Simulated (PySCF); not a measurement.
Structure problem from calculated spectra and properties.

Formula: C7H9OP.

| Item | Value |
| --- | --- |
| Dipole | 5.16 D [CAM-B3LYP/def2-SVPD] |
| Valence photoelectron | vertical ionisation energy: 8.79 eV [ΔSCF CAM-B3LYP/def2-SVPD] |
| 1H NMR | chemical shifts (computed TMS as zero) by class: 7.06 (1 H), 6.63 (1 H), 6.45 (1 H), 5.97 (1 H), 5.79 (1 H), 5.70 (1 H), 1.35 (3 H) ppm [GIAO HF/pcSseg-1] |
| Rotational structure | rotational constants A, B, C: 3.325, 0.836, 0.805 GHz [PBE0-D3(BJ)/def2-SVP] |
| UV, strongest line | among the 10 lowest singlet transitions: S5 at 6.05 eV (205 nm, f = 0.799) [TDDFT CAM-B3LYP/def2-SVPD] |
| UV, first state | lowest singlet excitation: 4.06 eV (305 nm, f = 0.045) [TDDFT CAM-B3LYP/def2-SVPD] |
| 13C NMR | chemical shifts (computed TMS as zero) by class: 155.4 (1 C), 144.6 (1 C), 139.6 (1 C), 139.4 (1 C), 132.1 (1 C), 127.0 (1 C), 15.5 (1 C) ppm [GIAO HF/pcSseg-1] |
| Triplet | lowest triplet excitation (Tamm–Dancoff): 2.44 eV [TDA CAM-B3LYP/def2-SVPD] |

Gas-phase values; electronic properties from PySCF, density fitting. Levels stand in brackets. NMR shifts are as computed; neighbouring signals can stand in another order in a measured spectrum. One conformer (not necessarily the lowest) at the PBE0-D3(BJ)/def2-SVP geometry, without solvent, vibrations or thermal averaging. NMR classes are plain means over equivalent atoms (diastereotopic ones count apart unless rotation or inversion swaps them), as if these changed places fast.

Question: What is the compound? Reason from the data.

Answer: Numbering: `[CH2:1]=[CH:2][C:3]1=[CH:4][P@:5]([CH3:6])(=[O:7])[CH:8]=[CH:9]1`. 7 carbons fall into 7 classes; from least to most shielded: fully substituted alkene carbon [C3] (155.4 ppm), alkene CH carbon [C9] (144.6 ppm), alkene CH carbon [C8] (139.6 ppm), alkene CH carbon [C2] (139.4 ppm), alkene CH carbon [C4] (132.1 ppm), terminal =CH2 carbon [C1] (127.0 ppm), chain sp3 carbon bound to phosphorus [C6] (15.5 ppm). Hydrogen classes from least to most shielded: 1 H on an alkene CH carbon, C9 (7.06 ppm), 1 H on an alkene CH carbon, C2 (6.63 ppm), 1 H on an alkene CH carbon, C8 (6.45 ppm), 1 H on an alkene CH carbon, C4 (5.97 ppm), 1 H on a terminal =CH2 carbon, C1 (5.79 ppm), 1 H on a terminal =CH2 carbon, C1 (5.70 ppm), 3 H on an sp3 carbon bound to phosphorus, C6 (1.35 ppm, a mean of values up to 1.2 ppm apart in this geometry). S1 is mainly HOMO→LUMO (weight 0.88); the largest Löwdin shares of the orbital it empties are 0.26 on an alkene CH carbon, 0.15 on the fully substituted alkene carbon, 0.13 on an alkene CH carbon and 0.12 on the terminal =CH2 carbon, of the orbital it fills 0.21 on an alkene CH carbon, 0.17 on the fully substituted alkene carbon and 0.12 on each of 2 atoms of one kind (alkene CH carbon). The optimised geometry has point group C1 and is an asymmetric top. Structure: `C1C(=C[P@@](C=1)(=O)C)C=C`. Computed isomers that give other values at the same levels: `C=CP(=O)(C#CC)C=C` (rotational constant A: 1.762 GHz; this holds for the one conformer computed); `c1coc(PC2CC2)c1` (lowest singlet excitation: 5.85 eV (212 nm, f = 0.335)); `COc1cpccc1C` (lowest singlet excitation: 4.60 eV (270 nm, f = 0.056)). The assignments are read from this structure; whether some other isomer fits the data as well wasn't checked. The mirror image fits equally.

The values belong to the conformer `[CH2:1]=[CH:2][C:3]1=[CH:4][P@:5]([CH3:6])(=[O:7])[CH:8]=[CH:9]1`: C1–C2–C3–C4 -178°.

Wall time of the runs with 18 atoms in the input: HF/pcSseg-1 NMR shielding, 17 s; PBE0-D3(BJ)/def2-SVP geometry optimisation (2 runs), 2 min each; TDDFT CAM-B3LYP/def2-SVPD (3 runs), 3.1 to 8.7 min each. They ran on one thread of various AMD EPYC and Arm Neoverse processors. This isn't a like-for-like benchmark. The hosts were shared with other jobs, which can slow a run.
